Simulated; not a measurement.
Th2+, configuration [Rn] 5f1 6f1 (not the ground configuration).

All-electron calculation, scalar-relativistic Kohn-Sham, SCAN, spin-unpolarised, spherical densities, finite nucleus; meta-GGA in the generalised Kohn-Sham scheme; Fermi nuclear charge, rms radius 5.7848 fm. Program: a radial shooting solver on a logarithmic mesh with Libxc functionals.

Energy parts (Ry):
part                        energy
total                  -52872.8976
kinetic                 61566.4644
electron-nucleus      -133192.0449
Hartree                 19661.9510
exchange-correlation     -909.2681

Orbitals (lengths in bohr, moments of r in powers of bohr; r(90%) holds 90 % of the orbital's charge):
| orbital | occ. | eigenvalue (Ry) | <1/r> | <r^4> | r(90%) |
|---|---|---|---|---|---|
| 1s | 2 | -8088.159 | 117.9 | 2.203e-07 | 0.0261 |
| 2s | 2 | -1503.270 | 27.81 | 0.00003045 | 0.0924 |
| 2p | 6 | -1258.633 | 23.49 | 0.00002716 | 0.0897 |
| 3s | 2 | -378.6236 | 10.27 | 0.001075 | 0.224 |
| 3p | 6 | -310.0043 | 9.050 | 0.001264 | 0.234 |
| 3d | 10 | -248.1151 | 8.409 | 0.0009775 | 0.220 |
| 4s | 2 | -96.49050 | 4.468 | 0.02200 | 0.474 |
| 4p | 6 | -73.96347 | 3.957 | 0.03025 | 0.514 |
| 4d | 10 | -50.44452 | 3.572 | 0.03859 | 0.549 |
| 4f | 14 | -25.35602 | 3.220 | 0.04697 | 0.576 |
| 5s | 2 | -22.02379 | 1.985 | 0.4183 | 0.986 |
| 5p | 6 | -15.18484 | 1.720 | 0.6881 | 1.12 |
| 5d | 10 | -7.73967 | 1.415 | 1.494 | 1.36 |
| 5f | 1 | -1.27773 | 0.8383 | 19.99 | 2.57 |
| 6s | 2 | -4.49758 | 0.8426 | 10.32 | 2.21 |
| 6p | 6 | -2.84545 | 0.6872 | 22.17 | 2.67 |
| 6f | 1 | -0.42822 | 0.1915 | 2973 | 9.16 |

The highest occupied level is 6f at -5.826 eV. The density falls to 0.001 e/bohr^3 at r = 3.94 bohr.

Empty levels of this run are not shown, since the potential may be unsettled where no density lies.

Time and hardware: the calculation behind this took 0.18 s (wall time) on one thread (processor not recorded).
